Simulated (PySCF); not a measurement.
## From computed data to an observable: oscillator strength and radiative lifetime

B(H)2(F)(HOMe) (CH6BFO), SMILES BF.CO (of its parts, which are bonded in the computed structure), neutral, multiplicity 1.

Geometry: B3LYP-D3(BJ)/def2-SVP.

PySCF 2.14.0 with TDA-PBE0/def2-SVPD puts the first singlet state with f over 0.02 at 8.07 eV (vertical), with the transition dipole (0.223, -0.231, -0.061) in atomic units.

Q: Find the oscillator strength, the wavelength and the radiative lifetime that this transition would have in vacuum if emission retraced absorption.

A: 
|μ|² = 0.1068 au, so |μ| = 0.83 D. ΔE = 8.07/27.211 = 0.2966 hartree. f = (2/3) ΔE |μ|² = 0.021 (the program prints 0.021).
λ = 1239.84/8.07 = 154 nm; ν = 65089 cm⁻¹.
Einstein's coefficient A = 0.6670 ν² f s⁻¹ (ν in cm⁻¹) = 6.0e7 s⁻¹, so τ = 1/A = 17 ns. This state is S3; the lower singlets have f = 0.004, 0.018. The figure is the radiative limit of this one transition; relaxation, internal conversion, crossing to triplets and a medium change what is measured.
